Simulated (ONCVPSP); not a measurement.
**PBE ONCV dataset for berkelium, fully relativistic all-electron reference.**

ONCVPSP 4.0.1 was run on this input:

```
# ATOM AND REFERENCE CONFIGURATION
# atsym  z   nc   nv     iexc    psfile
  Bk 97.00   13    4        4      upf
#
#   n    l    f
    1    0    2.00
    2    0    2.00
    2    1    6.00
    3    0    2.00
    3    1    6.00
    3    2   10.00
    4    0    2.00
    4    1    6.00
    4    2   10.00
    4    3   14.00
    5    0    2.00
    5    1    6.00
    5    2   10.00
    5    3    9.00
    6    0    2.00
    6    1    6.00
    7    0    0.50
#
# PSEUDOPOTENTIAL AND OPTIMIZATION
# lmax
    3
#
#   l,   rc,      ep,       ncon, nbas, qcut
    0    2.20    0.00    4    8    4.20
    1    1.60    0.00    4    7    4.10
    2    1.75    0.23    3    7    6.30
    3    1.60    0.00    4    8    9.50
#
# LOCAL POTENTIAL
# lloc, lpopt,  rc(5),   dvloc0
    4    5    1.10    0.00
#
# VANDERBILT-KLEINMAN-BYLANDER PROJECTORs
# l, nproj, debl
    0    2    3.00
    1    2    2.80
    2    2    1.10
    3    1    3.80
#
# MODEL CORE CHARGE
# icmod, fcfact, rcfact
    3    3.50    1.50
#
# LOG DERIVATIVE ANALYSIS
# epsh1, epsh2, depsh
   -4.00    5.00    0.02
#
# OUTPUT GRID
# rlmax, drl
    6.00    0.01
#
# TEST CONFIGURATIONS
# ncnf
    4
# nvcnf
#   n    l    f
    4
    5    3    9.00
    6    0    2.00
    6    1    6.00
    7    0    2.00
#
    4
    5    3    9.00
    6    0    2.00
    6    1    6.00
    7    0    1.00
#
    4
    5    3    9.00
    6    0    2.00
    6    1    6.00
    7    0    0.00
#
    5
    5    3    9.00
    6    0    2.00
    6    1    6.00
    7    0    0.00
    7    1    1.00
#
```

Command:

```bash
oncvpspr.x < Bk.dat > Bk.out
```

The program printed (shortened: citation, most of the input echo, consistency checks and plot data are left out):

```
ONCVPSP  (Optimized Norm-Conservinng Vanderbilt PSeudopotential)
relativistic version 4.0.1

#   n    l    f        energy (Ha)
    1    0    2.00    -4.8516470D+03
    2    0    2.00    -9.2496942D+02
    2    1    6.00    -7.0913597D+02    -8.9297720D+02
    3    0    2.00    -2.3762395D+02
    3    1    6.00    -1.8020870D+02    -2.2316433D+02
    3    2   10.00    -1.4954427D+02    -1.5797135D+02
    4    0    2.00    -6.2627364D+01
    4    1    6.00    -4.4530867D+01    -5.6027192D+01
    4    2   10.00    -3.2162004D+01    -3.4232159D+01
    4    3   14.00    -1.8034470D+01    -1.8597670D+01
    5    0    2.00    -1.4470977D+01
    5    1    6.00    -8.9231226D+00    -1.1812705D+01
    5    2   10.00    -4.6378057D+00    -5.0670693D+00
    5    3    9.00    -4.7573952D-01    -5.2950401D-01
    6    0    2.00    -2.3654200D+00
    6    1    6.00    -1.1439986D+00    -1.5907474D+00
    7    0    0.50    -4.4719946D-01

Reference configufation results
  iterations    32
  all-electron total energy (Ha)   -3.22286829D+04

Begin loop to  construct optimized pseudo wave functions
and semi-local pseudopoentials for all angular momenta

Calculating optimized projector #   1

 for l=   0

    Fraction of norm inside rc  0.964708
    Optimizing pswf for qcut=   4.21 a_B^-1,  ecut=   8.84 Ha
    Residual kinetic energy error=  3.22D-04 Ha

    Energy error per electron        Cutoff
         Ha          eV             Ha
         0.01000     0.27211        2.96
         0.00100     0.02721        7.39
         0.00010     0.00272       22.79
         0.00001     0.00027       37.74

Calculating optimized projector #   2

 for l=   0

    Fraction of norm inside rc  0.098114
    Optimizing pswf for qcut=   4.21 a_B^-1,  ecut=   8.84 Ha
    Residual kinetic energy error=  5.03D-04 Ha

    Energy error per electron        Cutoff
         Ha          eV             Ha
         0.01000     0.27211        2.84
         0.00100     0.02721        7.95
         0.00010     0.00272       17.91
         0.00001     0.00027       44.68

   Wellstate for l =  1  n =  8 kap= -2
     eigenvalue =   1.6560
     asymptotic potential =   2.1560
     half-point radius =  3.4595

Calculating optimized projector #   1

 for l=   1

    Fraction of norm inside rc  0.428572
    Optimizing pswf for qcut=   4.11 a_B^-1,  ecut=   8.44 Ha
    Residual kinetic energy error=  2.38D-02 Ha

    Energy error per electron        Cutoff
         Ha          eV             Ha
         0.01000     0.27211       11.84
         0.00100     0.02721       46.59
         0.00010     0.00272       56.74
         0.00001     0.00027       65.62

Calculating optimized projector #   2

 for l=   1

    Fraction of norm inside rc  0.064519
    Optimizing pswf for qcut=   4.11 a_B^-1,  ecut=   8.44 Ha
    Residual kinetic energy error=  2.05D-02 Ha

    Energy error per electron        Cutoff
         Ha          eV             Ha
         0.01000     0.27211       10.40
         0.00100     0.02721       40.33
         0.00010     0.00272       76.22
         0.00001     0.00027       89.82

   Wellstate for l =  1  n =  8 kap=  1
     eigenvalue =   1.2093

Calculating optimized projector #   1

 for l=   1

    Fraction of norm inside rc  0.629912
    Optimizing pswf for qcut=   4.11 a_B^-1,  ecut=   8.44 Ha
    Residual kinetic energy error=  2.59D-02 Ha

    Energy error per electron        Cutoff
         Ha          eV             Ha
         0.01000     0.27211       21.86
         0.00100     0.02721       52.14
         0.00010     0.00272       61.49
         0.00001     0.00027       84.93

Calculating optimized projector #   2

 for l=   1

    Fraction of norm inside rc  0.063491
    Optimizing pswf for qcut=   4.11 a_B^-1,  ecut=   8.44 Ha
    Residual kinetic energy error=  1.62D-02 Ha

    Energy error per electron        Cutoff
         Ha          eV             Ha
         0.01000     0.27211       10.98
         0.00100     0.02721       28.54
         0.00010     0.00272       53.90
         0.00001     0.00027       65.81

WARNING wellstate: moderately localized bound state found for n= 6 l=  2
WARNING scattering state with energy  0.05000000
WARNING will be used for the first projector

   Wellstate for l =  2  n =  7 kap= -3
     eigenvalue =   0.0500
     asymptotic potential =   0.5500
     half-point radius =  7.2219

   Wellstate for l =  2  n =  8 kap= -3
     eigenvalue =   1.1500
     asymptotic potential =   1.6500
     half-point radius =  4.9196

Calculating optimized projector #   1

 for l=   2

    Fraction of norm inside rc  0.070364
    Optimizing pswf for qcut=   6.29 a_B^-1,  ecut=  19.79 Ha
    Residual kinetic energy error=  3.51D-06 Ha

    Energy error per electron        Cutoff
         Ha          eV             Ha
         0.01000     0.27211        3.67
         0.00100     0.02721        5.56
         0.00010     0.00272       11.97
         0.00001     0.00027       15.36

Calculating optimized projector #   2

 for l=   2

    Fraction of norm inside rc  0.083506
    Optimizing pswf for qcut=   6.29 a_B^-1,  ecut=  19.79 Ha
    Residual kinetic energy error=  4.30D-04 Ha

    Energy error per electron        Cutoff
         Ha          eV             Ha
         0.01000     0.27211        4.78
         0.00100     0.02721        7.89
         0.00010     0.00272       66.97
         0.00001     0.00027      106.98

   Wellstate for l =  2  n =  6 kap=  2
     eigenvalue =   0.2300

   Wellstate for l =  2  n =  8 kap=  2
     eigenvalue =   0.7390

Calculating optimized projector #   1

 for l=   2

    Fraction of norm inside rc  0.179507
    Optimizing pswf for qcut=   6.29 a_B^-1,  ecut=  19.79 Ha
    Residual kinetic energy error=  3.98D-06 Ha

    Energy error per electron        Cutoff
         Ha          eV             Ha
         0.01000     0.27211        4.41
         0.00100     0.02721        6.35
         0.00010     0.00272       13.09
         0.00001     0.00027       16.66

Calculating optimized projector #   2

 for l=   2

    Fraction of norm inside rc  0.086516
    Optimizing pswf for qcut=   6.29 a_B^-1,  ecut=  19.79 Ha
    Residual kinetic energy error=  4.45D-04 Ha

    Energy error per electron        Cutoff
         Ha          eV             Ha
         0.01000     0.27211        5.11
         0.00100     0.02721        7.54
         0.00010     0.00272       72.25
         0.00001     0.00027      110.94

Calculating optimized projector #   1

 for l=   3

    Fraction of norm inside rc  0.776627
    Optimizing pswf for qcut=   9.50 a_B^-1,  ecut=  45.11 Ha
    Residual kinetic energy error=  1.25D-04 Ha

    Energy error per electron        Cutoff
         Ha          eV             Ha
         0.01000     0.27211       35.25
         0.00100     0.02721       40.62
         0.00010     0.00272       48.22
         0.00001     0.00027      105.78

Calculating optimized projector #   1

 for l=   3

    Fraction of norm inside rc  0.800850
    Optimizing pswf for qcut=   9.50 a_B^-1,  ecut=  45.11 Ha
    Residual kinetic energy error=  1.43D-04 Ha

    Energy error per electron        Cutoff
         Ha          eV             Ha
         0.01000     0.27211       35.62
         0.00100     0.02721       40.90
         0.00010     0.00272       50.28
         0.00001     0.00027      106.95

Construct Vanderbilt / Kleinmman-Bylander projectors

B matrix Hermiticity error, ll=  0  kap= -1
   1   2    2.4069D-04

  Orthonormal projector coefficients  1.6204E+01  1.6831E+00

B matrix Hermiticity error, ll=  1  kap= -2
   1   2   -3.1528D-04

  Orthonormal projector coefficients  1.4543E+01  2.3514E+00

B matrix Hermiticity error, ll=  1  kap=  1
   1   2   -4.4885D-04

  Orthonormal projector coefficients  1.5701E+01  3.1279E+00

B matrix Hermiticity error, ll=  2  kap= -3
   1   2    4.4735D-05

  Orthonormal projector coefficients  8.5384E+00  2.0352E+00

B matrix Hermiticity error, ll=  2  kap=  2
   1   2   -9.3230D-05

  Orthonormal projector coefficients  8.0543E+00  1.4844E+00

 Orthonormal scalar projector coefficients, l =  1
  1.4527E+01  2.4539E+00  5.4765E-01  1.0876E-02

 Orthonormal spin-orbit projector coefficients, l =  1
 -4.3345E+00  2.5130E+00  6.5183E-01 -1.1962E-01

 Orthonormal scalar projector coefficients, l =  2
  8.3215E+00  1.8236E+00  1.4485E-02  4.5354E-05

 Orthonormal spin-orbit projector coefficients, l =  2
  5.2670E-01 -1.9628E-01  8.4012E-02 -5.1015E-04

 Orthonormal scalar projector coefficients, l =  3
 -3.1531E+00 -2.8653E-03

 Orthonormal spin-orbit projector coefficients, l =  3
 -6.2131E-02  4.8471E-02

Model core correction analysis
  based on d2Exc/dn_idn_j

d2excae - all-electron derivatives

   -1.268986D-02   -1.188543D-02   -8.925256D-03   -2.532210D-03
   -1.188537D-02   -1.709183D-02   -1.321716D-02   -1.564651D-03
   -8.925203D-03   -1.321717D-02   -1.421927D-02   -4.231721D-03
   -2.532068D-03   -1.564577D-03   -4.232321D-03   -2.785605D-02

d2excps - pseudofunction derivatives with no core correction

   -2.628774D-02   -2.264568D-02   -1.512020D-02   -3.940697D-03
   -2.264448D-02   -2.996211D-02   -1.696258D-02   -3.373747D-03
   -1.512010D-02   -1.696248D-02   -2.022340D-02   -5.724982D-03
   -3.941188D-03   -3.373046D-03   -5.726696D-03   -3.424193D-02

rms 2nd derivative error    6.976309E-03

rmatch, rhocmatch    0.9860   14.1607

Teter function model core charge with specified parameters

d2excps - pseudofunction derivatives with core correction

   -1.753656D-02   -1.565636D-02   -1.215924D-02   -3.321822D-03
   -1.565636D-02   -1.647482D-02   -1.380453D-02   -1.912242D-03
   -1.215910D-02   -1.380440D-02   -1.809152D-02   -5.538974D-03
   -3.322284D-03   -1.912079D-03   -5.540685D-03   -3.401688D-02

rms 2nd derivative error    2.869869E-03

Pseudoatom total energy -110.624937

Diagnostic tests using Vanderbilt-Kleinman-Bylander pseudopotentials
  relativistic with J = L +/- 1/2 projectors

   l  kap   rcore       rmatch      e in        delta e    norm test   slope test

   0  -1   2.2111615   2.2782972  -2.3654200   0.0000016   1.0001958   1.0001863
   0  -1   2.2111615   2.2782972  -0.4471995   0.0000020   1.0000307   1.0000255

   1  -2   1.6007721   1.6493750  -1.1439986  -0.0000167   1.0000107   1.0000496
   1   1   1.6007721   1.6493750  -1.5907474  -0.0000034   1.0001201   1.0001221
   1  -2   1.6007721   1.6493750   1.6560014   0.0000102   1.0003372   1.0003372
   1   1   1.6007721   1.6493750   1.5506002  -0.0000096   1.0009830   1.0009830

   2  -3   1.7510527   1.8042185   0.0500000  -0.0000926   1.0000016   1.0000016
   2   2   1.7510527   1.8042185  -0.3609988  -0.0000629   1.0000246   1.0000246
   2  -3   1.7510527   1.8042185   1.1500000   0.0003392   1.0001465   1.0001465
   2   2   1.7510527   1.8042185   1.1328868   0.0003643   1.0002221   1.0002221

   3  -4   1.6007721   1.6493750  -0.4757395  -0.0000060   0.9999955   1.0000226
   3   3   1.6007721   1.6493750  -0.5295040   0.0000101   1.0000119   0.9999692

Diagnostic tests using Vanderbilt-Kleinman-Bylander pseudopotentials
  relativistic with scalar and spin-orbit non-local projectors

   l  kap   rcore       rmatch      e in        delta e    norm test   slope test

   0  -1   2.2111615   2.2782972  -2.3654200   0.0000016   1.0001958   1.0001863
   0  -1   2.2111615   2.2782972  -0.4471995   0.0000020   1.0000307   1.0000255

   1  -2   1.6007721   1.6493750  -1.1439986  -0.0006555   0.9999447   0.9963875
   1   1   1.6007721   1.6493750  -1.5907474  -0.0008937   1.0001562   0.9990465
   1  -2   1.6007721   1.6493750   1.6560014  -0.0012553   1.0002828   1.0002828
   1   1   1.6007721   1.6493750   1.5506002  -0.0006731   1.0006983   1.0006983

   2  -3   1.7510527   1.8042185   0.0500000  -0.0000928   1.0000016   1.0000016
   2   2   1.7510527   1.8042185  -0.3609988  -0.0000632   1.0000246   1.0000246
   2  -3   1.7510527   1.8042185   1.1500000   0.0003390   1.0001464   1.0001464
   2   2   1.7510527   1.8042185   1.1328868   0.0003640   1.0002222   1.0002222

   3  -4   1.6007721   1.6493750  -0.4757395   0.0004511   0.9997777   1.0004071
   3   3   1.6007721   1.6493750  -0.5295040   0.0005036   0.9997666   1.0002927

Ghost test for J = L + 1/2

 Testing for bound ghosts
   n   l    E NL Schr. Eq   E Basis Diag.   E Cutoff

       0                       -7.050209     54.21  WARNING - GHOST(-)
   1   0       -2.365418       -2.365417     54.21
   2   0       -0.447197       -0.435207     54.21

   2   1       -1.144015       -1.142549     86.70

   3   2       -0.349660       -0.317834     83.46

   4   3       -0.475746       -0.474256    115.73

 Testing for highly-localized positive-energy ghosts
       l    <radius>/rc     E Basis Diag.   E Cutoff

       1        0.285609       -0.403268     86.70  WARNING - GHOST(+)

       2        0.401891        2.286969     83.46  WARNING - GHOST(+)

Ghost test for J = L - 1/2

 Testing for bound ghosts
   n   l    E NL Schr. Eq   E Basis Diag.   E Cutoff

       0                       -7.050209     54.21  WARNING - GHOST(-)
   1   0       -2.365418       -2.365417     54.21
   2   0       -0.447197       -0.435207     54.21

   2   1       -1.590751       -1.590552     86.70

   3   2       -0.373685       -0.348359     83.46

   4   3       -0.529494       -0.528464    115.73

 Testing for highly-localized positive-energy ghosts
       l    <radius>/rc     E Basis Diag.   E Cutoff

       1        0.264396        2.333579     86.70  WARNING - GHOST(+)

       2        0.443413        2.618844     83.46  WARNING - GHOST(+)

Test configuration 0

   n   l kap    f        eae           eps        diff
   1   0  -1  2.0000-4851.64701502
   2   0  -1  2.0000 -924.96942345
   2   1  -2  4.0000 -709.13597320
   2   1   1  2.0000 -892.97719737
   3   0  -1  2.0000 -237.62394506
   3   1  -2  4.0000 -180.20870100
   3   1   1  2.0000 -223.16433187
   3   2  -3  6.0000 -149.54426915
   3   2   2  4.0000 -157.97134577
   4   0  -1  2.0000  -62.62736369
   4   1  -2  4.0000  -44.53086733
   4   1   1  2.0000  -56.02719243
   4   2  -3  6.0000  -32.16200398
   4   2   2  4.0000  -34.23215920
   4   3  -4  8.0000  -18.03447018
   4   3   3  6.0000  -18.59766997
   5   0  -1  2.0000  -14.47097714
   5   1  -2  4.0000   -8.92312260
   5   1   1  2.0000  -11.81270523
   5   2  -3  6.0000   -4.63780573
   5   2   2  4.0000   -5.06706929
   5   3  -4  5.1429   -0.47573952   -0.47574555   -6.03E-06
   5   3   3  3.8571   -0.52950401   -0.52949394    1.01E-05
   6   0  -1  2.0000   -2.36541997   -2.36541832    1.65E-06
   6   1  -2  4.0000   -1.14399863   -1.14401533   -1.67E-05
   6   1   1  2.0000   -1.59074741   -1.59075079   -3.39E-06
   7   0  -1  0.5000   -0.44719946   -0.44719741    2.04E-06

    Total energies and differences
      AE_ref= -3.22286829E+04  AE_tst= -3.22286829E+04  dif=  0.00E+00
      PS_ref= -1.10624937E+02  PS_tst= -1.10624937E+02  dif= -3.27E-13
      PSP excitation error=  3.27E-13

Test configuration 1

   n   l kap    f        eae           eps        diff
   1   0  -1  2.0000-4851.27365004
   2   0  -1  2.0000 -924.59822391
   2   1  -2  4.0000 -708.76485321
   2   1   1  2.0000 -892.60563668
   3   0  -1  2.0000 -237.25439092
   3   1  -2  4.0000 -179.83918694
   3   1   1  2.0000 -222.79468065
   3   2  -3  6.0000 -149.17471238
   3   2   2  4.0000 -157.60172812
   4   0  -1  2.0000  -62.25764629
   4   1  -2  4.0000  -44.16111660
   4   1   1  2.0000  -55.65747299
   4   2  -3  6.0000  -31.79227802
   4   2   2  4.0000  -33.86243388
   4   3  -4  8.0000  -17.66490264
   4   3   3  6.0000  -18.22810936
   5   0  -1  2.0000  -14.10112168
   5   1  -2  4.0000   -8.55279692
   5   1   1  2.0000  -11.44275655
   5   2  -3  6.0000   -4.26684365
   5   2   2  4.0000   -4.69629177
   5   3  -4  5.1429   -0.10410874   -0.10374796    3.61E-04
   5   3   3  3.8571   -0.15747871   -0.15701885    4.60E-04
   6   0  -1  2.0000   -1.99032114   -1.99059038   -2.69E-04
   6   1  -2  4.0000   -0.77071078   -0.77123523   -5.24E-04
   6   1   1  2.0000   -1.21554857   -1.21599802   -4.49E-04
   7   0  -1  2.0000   -0.14536974   -0.14538130   -1.16E-05

    Total energies and differences
      AE_ref= -3.22286829E+04  AE_tst= -3.22291201E+04  dif= -4.37E-01
      PS_ref= -1.10624937E+02  PS_tst= -1.11062124E+02  dif= -4.37E-01
      PSP excitation error= -3.15E-05

Test configuration 2

   n   l kap    f        eae           eps        diff
   1   0  -1  2.0000-4851.51263951
   2   0  -1  2.0000 -924.83594533
   2   1  -2  4.0000 -709.00252949
   2   1   1  2.0000 -892.84357383
   3   0  -1  2.0000 -237.49113295
   3   1  -2  4.0000 -180.07590574
   3   1   1  2.0000 -223.03148068
   3   2  -3  6.0000 -149.41145685
   3   2   2  4.0000 -157.83850888
   4   0  -1  2.0000  -62.49449091
   4   1  -2  4.0000  -44.39798345
   4   1   1  2.0000  -55.89431889
   4   2  -3  6.0000  -32.02913068
   4   2   2  4.0000  -34.09928552
   4   3  -4  8.0000  -17.90166008
   4   3   3  6.0000  -18.46486239
   5   0  -1  2.0000  -14.33806769
   5   1  -2  4.0000   -8.79003758
   5   1   1  2.0000  -11.67976101
   5   2  -3  6.0000   -4.50448691
   5   2   2  4.0000   -4.93381853
   5   3  -4  5.1429   -0.34236286   -0.34218564    1.77E-04
   5   3   3  3.8571   -0.39596536   -0.39573659    2.29E-04
   6   0  -1  2.0000   -2.23066938   -2.23069976   -3.04E-05
   6   1  -2  4.0000   -1.01045421   -1.01067853   -2.24E-04
   6   1   1  2.0000   -1.45612350   -1.45629423   -1.71E-04
   7   0  -1  1.0000   -0.34024643   -0.34024094    5.49E-06

    Total energies and differences
      AE_ref= -3.22286829E+04  AE_tst= -3.22288795E+04  dif= -1.97E-01
      PS_ref= -1.10624937E+02  PS_tst= -1.10821536E+02  dif= -1.97E-01
      PSP excitation error= -2.29E-06

Test configuration 3

   n   l kap    f        eae           eps        diff
   1   0  -1  2.0000-4851.78986260
   2   0  -1  2.0000 -925.11119735
   2   1  -2  4.0000 -709.27770491
   2   1   1  2.0000 -893.11914216
   3   0  -1  2.0000 -237.76493467
   3   1  -2  4.0000 -180.34967017
   3   1   1  2.0000 -223.30536750
   3   2  -3  6.0000 -149.68525830
   3   2   2  4.0000 -158.11236387
   4   0  -1  2.0000  -62.76841690
   4   1  -2  4.0000  -44.67193079
   4   1   1  2.0000  -56.16824654
   4   2  -3  6.0000  -32.30305434
   4   2   2  4.0000  -34.37321081
   4   3  -4  8.0000  -18.17544730
   4   3   3  6.0000  -18.73864448
   5   0  -1  2.0000  -14.61204904
   5   1  -2  4.0000   -9.06438404
   5   1   1  2.0000  -11.95381465
   5   2  -3  6.0000   -4.77931504
   5   2   2  4.0000   -5.20850628
   5   3  -4  5.1429   -0.61708969   -0.61736037   -2.71E-04
   5   3   3  3.8571   -0.67104569   -0.67134342   -2.98E-04
   6   0  -1  2.0000   -2.50829875   -2.50835177   -5.30E-05
   6   1  -2  4.0000   -1.28498296   -1.28476686    2.16E-04
   6   1   1  2.0000   -1.73328266   -1.73311767    1.65E-04
   7   0  -1  0.0000   -0.55806669   -0.55806669    0.00E+00

    Total energies and differences
      AE_ref= -3.22286829E+04  AE_tst= -3.22284315E+04  dif=  2.51E-01
      PS_ref= -1.10624937E+02  PS_tst= -1.10373511E+02  dif=  2.51E-01
      PSP excitation error= -3.10E-06

Test configuration 4

   n   l kap    f        eae           eps        diff
   1   0  -1  2.0000-4851.56960955
   2   0  -1  2.0000 -924.89200927
   2   1  -2  4.0000 -709.05853316
   2   1   1  2.0000 -892.89972611
   3   0  -1  2.0000 -237.54664300
   3   1  -2  4.0000 -180.13140009
   3   1   1  2.0000 -223.08701683
   3   2  -3  6.0000 -149.46696494
   3   2   2  4.0000 -157.89403566
   4   0  -1  2.0000  -62.55013893
   4   1  -2  4.0000  -44.45364624
   4   1   1  2.0000  -55.94996376
   4   2  -3  6.0000  -32.08478404
   4   2   2  4.0000  -34.15493661
   4   3  -4  8.0000  -17.95725238
   4   3   3  6.0000  -18.52045068
   5   0  -1  2.0000  -14.39383984
   5   1  -2  4.0000   -8.84598233
   5   1   1  2.0000  -11.73556546
   5   2  -3  6.0000   -4.56067163
   5   2   2  4.0000   -4.98993032
   5   3  -4  5.1429   -0.39866131   -0.39855699    1.04E-04
   5   3   3  3.8571   -0.45243350   -0.45232787    1.06E-04
   6   0  -1  2.0000   -2.28869522   -2.28860783    8.74E-05
   6   1  -2  4.0000   -1.06677887   -1.06647819    3.01E-04
   6   1   1  2.0000   -1.51393336   -1.51364615    2.87E-04
   7   0  -1  0.0000   -0.37480515   -0.55806669   -1.83E-01
   7   1  -2  0.6667   -0.20943889   -0.20912762    3.11E-04
   7   1   1  0.3333   -0.24778787   -0.24778848   -6.15E-07

    Total energies and differences
      AE_ref= -3.22286829E+04  AE_tst= -3.22287289E+04  dif= -4.60E-02
      PS_ref= -1.10624937E+02  PS_tst= -1.10670732E+02  dif= -4.58E-02
      PSP excitation error= -2.03E-04
```

Note: ghosts flagged at negative energy: s at -191.8 eV, p3/2 at -11.0 eV; GHOST(+) flagged for d5/2 at 62.2 eV, p1/2 at 63.5 eV, d3/2 at 71.3 eV. A true bound ghost makes a file unfit for plane-wave use.

The run took about 8.2 s on one core of a shared server CPU.
